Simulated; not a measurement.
Q: Am57+, 38 electrons, occupied as [Kr] 4d2 (the NIST ground configuration). All-electron calculation, scalar-relativistic Kohn-Sham, LB94 model potential, spin-polarised, spherical densities, finite nucleus; open shells are filled with parallel spins first (spin-orbit coupling, left out, can overturn this in heavy ions); Fermi nuclear charge, rms radius 5.9048 fm. Program: a radial shooting solver on a logarithmic mesh with Libxc functionals. Some entries of the table are withheld. Estimate them.

orbital  occ.  eigenvalue (hartree)  <1/r> (bohr^-1)
1s down     1             -4740.952            130.1
1s up       1             -4740.947            130.1
2s up       1             -994.3095            30.73
2s down     1             -994.2749            30.73
2p up       3             -838.4005            25.23
2p down     3             -838.3732            25.23
3s up       1             -338.0488            11.43
3s down     1             -338.0223            11.42
3p up       3             -294.7247            9.909
3p down     3             -294.7060            9.904
3d up       5             -259.9659            9.160
3d down     5             -259.9004            9.157
4s up       1             -159.1881            5.486
4s down     1             -159.0293            5.494
4p up       3             -143.3319            4.904
4p down     3             -143.1528            4.910
4d up       2             -129.5865              (1)
4d down     0             -129.4236              (2)
5s up       0             -92.81127              (3)
5s down     0             -92.69867              (4)
5p up       0                   (5)            2.931
5p down     0                   (6)            2.928

A: 
(1) 4d up <1/r> (bohr^-1): 4.568
(2) 4d down <1/r> (bohr^-1): 4.575
(3) 5s up <1/r> (bohr^-1): 3.197
(4) 5s down <1/r> (bohr^-1): 3.194
(5) 5p up eigenvalue (hartree): -85.46239
(6) 5p down eigenvalue (hartree): -85.35919

The calculation behind this needed 0.24 s of wall time on one thread (processor not recorded).
